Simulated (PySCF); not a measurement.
The aim was a calculation of CH6BOP (SMILES CB(O)P), singlet, at a GFN2-xTB geometry with CASSCF(6,4)/STO-3G run with PySCF.

Input for PySCF:
```python
from pyscf import gto, scf, mcscf
import numpy

mol = gto.Mole()
mol.atom = '''
    B     0.232197   -0.318789    0.270392
    C     1.635233   -0.798071   -0.300891
    H     2.247914   -1.307911    0.442069
    H     2.210613    0.037888   -0.693962
    H     1.492926   -1.489272   -1.131048
    O    -0.292859   -0.751059    1.418594
    H     0.205043   -1.379980    1.944975
    P    -0.803686    1.036235   -0.611966
    H    -2.037076    0.458196   -0.384516
    H    -0.693649    0.528395   -1.893399
'''
mol.basis = 'sto-3g'
mol.charge = 0
mol.spin = 0
mol.verbose = 4
mol.build()

mf = scf.RHF(mol)
mf.kernel()
mc = mcscf.CASSCF(mf, 4, 7)
mc.fix_spin_(ss=0.0)
mc.kernel()
occ = numpy.linalg.eigvalsh(mc.fcisolver.make_rdm1(mc.ci, mc.ncas, mc.nelecas))[::-1]
ss = mc.fcisolver.spin_square(mc.ci, mc.ncas, mc.nelecas)[0]
print('natural occupations', occ.round(4), ' <S^2>', round(ss, 4))
```

What the program printed (banner, timings and long lists left out):

```
ecp = {}

******** <class 'pyscf.scf.hf.RHF'> ********
method = RHF
initial guess = minao
damping factor = 0
level_shift factor = 0
DIIS = <class 'pyscf.scf.diis.CDIIS'>
diis_start_cycle = 1
diis_space = 8
diis_damp = 0
SCF conv_tol = 1e-09
SCF conv_tol_grad = None
SCF max_cycles = 50
direct_scf = True
direct_scf_tol = 1e-13
Set gradient conv threshold to 3.16228e-05
Initial guess from minao.
init E= -476.325067777317
  HOMO = -0.226674916860906  LUMO = 0.164639199932146  gap/eV = 10.64820
cycle= 1 E= -476.016906956472  delta_E= 0.308  |g|= 0.434  |ddm|= 3.58
  HOMO = -0.224959475301602  LUMO = 0.314633280082604  gap/eV = 14.68307
cycle= 2 E= -476.083590001771  delta_E= -0.0667  |g|= 0.142  |ddm|= 0.746
  HOMO = -0.248978628334223  LUMO = 0.318032308926339  gap/eV = 15.42915
cycle= 3 E= -476.08985005108  delta_E= -0.00626  |g|= 0.0285  |ddm|= 0.199
  HOMO = -0.259591461675669  LUMO = 0.311477894933715  gap/eV = 15.53959
cycle= 4 E= -476.09026951026  delta_E= -0.000419  |g|= 0.00382  |ddm|= 0.0631
  HOMO = -0.258119393404126  LUMO = 0.313627863419795  gap/eV = 15.55804
cycle= 5 E= -476.090279075958  delta_E= -9.57e-06  |g|= 0.000797  |ddm|= 0.0101
  HOMO = -0.258138191410294  LUMO = 0.313896472328472  gap/eV = 15.56586
cycle= 6 E= -476.090279590994  delta_E= -5.15e-07  |g|= 0.000191  |ddm|= 0.00223
  HOMO = -0.258207099159486  LUMO = 0.313866441065575  gap/eV = 15.56691
cycle= 7 E= -476.090279622288  delta_E= -3.13e-08  |g|= 3.04e-05  |ddm|= 0.000603
  HOMO = -0.258211010037468  LUMO = 0.313869459850326  gap/eV = 15.56710
cycle= 8 E= -476.090279623195  delta_E= -9.06e-10  |g|= 5.53e-06  |ddm|= 0.00011
  HOMO = -0.258211170692696  LUMO = 0.313870340533862  gap/eV = 15.56713
Extra cycle  E= -476.09027962322  delta_E= -2.55e-11  |g|= 2.29e-06  |ddm|= 1.39e-05
converged SCF energy = -476.09027962322
Traceback (most recent call last):
  File "input.py", line 27, in <module>
  File "site-packages/pyscf/mcscf/mc1step.py", line 870, in kernel
  File "site-packages/pyscf/mcscf/casci.py", line 875, in check_sanity
  File "site-packages/pyscf/mcscf/casci.py", line 825, in ncore
AssertionError
```

### Question
What went wrong, and how is it mended?

### Answer
The active electrons leave an odd number for the core. The run stops with an error: `AssertionError`. Mend: 6 active electrons.
```diff
 mf.kernel()
-mc = mcscf.CASSCF(mf, 4, 7)
+mc = mcscf.CASSCF(mf, 4, 6)
 mc.fix_spin_(ss=0.0)
```
The mended run converges to -476.10134 Eh.
